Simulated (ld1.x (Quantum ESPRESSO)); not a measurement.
## Scattering properties, TM potential for Po (Z = 84)

Po, norm-conserving Troullier–Martins (Kleinman–Bylander form), made with ld1.x (Quantum ESPRESSO) 7.5 (LDA (PZ), scalar-relativistic). Core [Xe] 4f14, reference 5d10 6s2 6p2 (charge +2). Waves: 6s (bound): rc 1.60 bohr; 6p (bound): rc 1.80 bohr; 5d (bound): rc 1.50 bohr. Local part: all-electron potential smoothed inside 1.70 bohr (lloc = -2). Core correction: a·sin(br)/r model core inside 0.80 bohr.

The phase is arctan(r·u′/u) with u = r·R(r), unwrapped; energies in Ry, scanned from -6 to 5 Ry. A pole is an energy at which the radial function vanishes at the test radius. The pseudo phase is shifted by a multiple of π to meet the all-electron one at the reference energy, and phase errors are pseudo minus all-electron; the curves can meet again beyond the range given. Levels narrower than the energy grid can be missing from the lists of poles.

```csv
channel,radius (bohr),reference energy (Ry),"poles, all-electron","poles, pseudo",unbroken range about the reference energy with phases within 0.05 rad,phase error 1 Ry above the reference energy (rad)
s,1.94,-2.52,1.79,"-1.14, 2.64",below -1.6,-0.064
p,1.94,-1.58,4.94,0.95,below -0.9,-0.111
d,1.94,-3.79,-3.17,-3.17,below 1.1,+0.002
```

Phases in the s channel:

```tsv
E (Ry)	all-electron	pseudo
-6.00	1.216	1.204
-5.74	1.194	1.181
-5.48	1.169	1.155
-5.22	1.139	1.123
-4.96	1.102	1.085
-4.70	1.057	1.038
-4.44	1.000	0.980
-4.18	0.926	0.904
-3.92	0.828	0.805
-3.66	0.694	0.670
-3.40	0.508	0.486
-3.14	0.255	0.239
-2.88	-0.059	-0.067
-2.62	-0.387	-0.388
-2.36	-0.668	-0.670
-2.10	-0.881	-0.891
-1.84	-1.035	-1.061
-1.58	-1.147	-1.201
-1.32	-1.230	-1.352
-1.06	-1.294	-1.853
-0.80	-1.344	-4.190
-0.54	-1.385	-4.388
-0.28	-1.419	-4.465
-0.02	-1.448	-4.514
0.24	-1.472	-4.550
0.50	-1.493	-4.579
0.76	-1.512	-4.603
1.02	-1.529	-4.623
1.28	-1.544	-4.641
1.54	-1.558	-4.658
1.80	-1.571	-4.672
2.06	-1.583	-4.686
2.32	-1.595	-4.698
2.58	-1.606	-4.710
2.84	-1.617	-4.721
3.10	-1.627	-4.731
3.36	-1.637	-4.741
3.62	-1.647	-4.751
3.88	-1.657	-4.761
4.14	-1.668	-4.771
4.40	-1.678	-4.780
4.66	-1.689	-4.790
4.92	-1.700	-4.800
```

Cost: the run behind this needed 3.3 s of wall time on one thread (processor not recorded).
